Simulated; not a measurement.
Reaction (formal exchange of groups at the Si–N bond): `N[SiH](F)CCl` + `CF` → `FC[SiH](F)CCl` + NH₃

Gas-phase electronic energies from the program, PBE0-D4/def2-TZVP geometries. CCSD(T)/CBS is the MP2 limit (def2-TZVPP, def2-QZVPP) plus CCSD(T) − MP2 in def2-TZVPP, frozen cores. This one scheme is used for every species. Functionals use def2-TZVPP. B3LYP here is the variant with VWN-RPA as its local correlation; programs differ in this. One conformer a species, not always the lowest.

| level | ΔE (kJ/mol) |
| --- | --- |
| PBE-D4 | 76.0 |
| B3LYP-D4 | 85.2 |
| B2PLYP | 88.4 |
| SCS-MP2/def2-TZVPP | 89.6 |

(1) What does CCSD(T)/CBS give? (Best estimate.)

Largest T1 diagnostic among the species: 0.011.

Answers

(1) The calculation gave: +85.9 kJ/mol. The listed levels differ from it by -9.9, -0.7, 2.5, 3.7 kJ/mol.

In def2-TZVPP, CCSD(T) changes the Hartree–Fock value by −15.4 kJ/mol (the triples alone add −2.2 kJ/mol) and MP2 changes it by −11.8 kJ/mol. From PBE to PBE0 (25 % exact exchange), in def2-TZVPP and without D4, ΔE moves by +5.8 kJ/mol.

CCSD(T)/CBS has its own doubt, a few kJ/mol and more with outer-core shells, so smaller differences from it don't rank the levels.

Wall times of runs on species here (4 to 11 atoms): PBE-D4/def2-TZVPP single point (4 runs), 0.7 to 2.5 s each; CCSD(T)/def2-TZVPP single point (4 runs), 1.5 s to 3.1 min each. They ran on 2 to 4 threads of various AMD EPYC, Arm Neoverse and Intel Xeon processors (where recorded). Some hosts were shared, so the times are rough. The program was a development build.
